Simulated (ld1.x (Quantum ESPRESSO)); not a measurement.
**protactinium PAW: all-electron and pseudo phase curves**

- Element: protactinium (Pa)
- Generator: ld1.x (Quantum ESPRESSO) 7.5
- Type: PAW
- Functional: BLYP
- Relativity: scalar-relativistic
- Frozen core: [Xe] 4f14 5d10
- Valence charge: 13
- Reference configuration: 5f1 6s2 6p6 6d2 7s2 7p0
- Partial waves: 6s (bound): rcut 2.35, rcutus 2.65 bohr; 7s (bound): rcut 2.35, rcutus 2.65 bohr; 6p (bound): rcut 3.50, rcutus 3.95 bohr; 7p (bound, empty): rcut 3.50, rcutus 3.95 bohr; 6d (bound): rcut 3.05, rcutus 4.00 bohr; 6d channel at 1.7 Ry: rcut 3.05, rcutus 4.00 bohr; 5f (bound): rcut 1.40, rcutus 1.80 bohr; 5f channel at 0.1 Ry: rcut 1.40, rcutus 1.80 bohr
- Local potential: all-electron potential smoothed inside 2.55 bohr (lloc = -1)
- Core correction: a·sin(br)/r model core inside 1.70 bohr
- Augmentation charge: BG, radius 1.25 bohr

The phase is arctan(r·u′/u) with u = r·R(r), unwrapped; energies in Ry, scanned from -6 to 5 Ry. A pole is an energy at which the radial function vanishes at the test radius. The pseudo phase is shifted by a multiple of π to meet the all-electron one at the reference energy, and phase errors are pseudo minus all-electron; the curves can meet again beyond the range given. Levels narrower than the energy grid can be missing from the lists of poles.

```
channel  radius (bohr)  reference energy (Ry)  poles, all-electron      poles, pseudo  unbroken range about the reference energy with phases within 0.05 rad  phase error 1 Ry above the reference energy (rad)
      s           4.35                  -0.32    -3.53, 0.24, 3.53  -3.53, 0.24, 3.52                                                        the whole range                                             -0.000
      p           4.35                  -0.08    -1.76, 1.05, 4.67  -1.76, 0.95, 3.17                                                              below 1.3                                             -0.022
      d           4.35                  -0.21          -0.02, 2.44        -0.02, 2.41                                                              below 3.2                                             -0.020
      f           4.35                  -0.36    -0.34, 1.66, 4.61  -0.34, 1.66, 4.66                                                              below 2.9                                             -0.000
```

Phases in the f channel:

| E (Ry) | all-electron | pseudo |
| --- | --- | --- |
| -6.00 | 1.479 | 1.479 |
| -5.74 | 1.477 | 1.477 |
| -5.48 | 1.475 | 1.475 |
| -5.22 | 1.473 | 1.473 |
| -4.96 | 1.470 | 1.470 |
| -4.70 | 1.468 | 1.468 |
| -4.44 | 1.465 | 1.465 |
| -4.18 | 1.462 | 1.462 |
| -3.92 | 1.458 | 1.458 |
| -3.66 | 1.455 | 1.455 |
| -3.40 | 1.451 | 1.451 |
| -3.14 | 1.446 | 1.446 |
| -2.88 | 1.441 | 1.441 |
| -2.62 | 1.435 | 1.435 |
| -2.36 | 1.429 | 1.429 |
| -2.10 | 1.421 | 1.421 |
| -1.84 | 1.412 | 1.412 |
| -1.58 | 1.401 | 1.401 |
| -1.32 | 1.388 | 1.388 |
| -1.06 | 1.371 | 1.371 |
| -0.80 | 1.345 | 1.345 |
| -0.54 | 1.297 | 1.297 |
| -0.28 | -1.779 | -1.779 |
| -0.02 | -1.894 | -1.894 |
| 0.24 | -2.026 | -2.026 |
| 0.50 | -2.377 | -2.377 |
| 0.76 | -3.582 | -3.582 |
| 1.02 | -4.356 | -4.356 |
| 1.28 | -4.575 | -4.575 |
| 1.54 | -4.678 | -4.678 |
| 1.80 | -4.747 | -4.747 |
| 2.06 | -4.810 | -4.809 |
| 2.32 | -4.889 | -4.887 |
| 2.58 | -5.034 | -5.028 |
| 2.84 | -5.529 | -5.493 |
| 3.10 | -7.105 | -7.056 |
| 3.36 | -7.565 | -7.551 |
| 3.62 | -7.697 | -7.690 |
| 3.88 | -7.762 | -7.756 |
| 4.14 | -7.803 | -7.798 |
| 4.40 | -7.833 | -7.829 |
| 4.66 | -7.859 | -7.854 |
| 4.92 | -7.883 | -7.877 |

Timing: the run behind this took 7.9 s of wall time on one thread (processor not recorded).
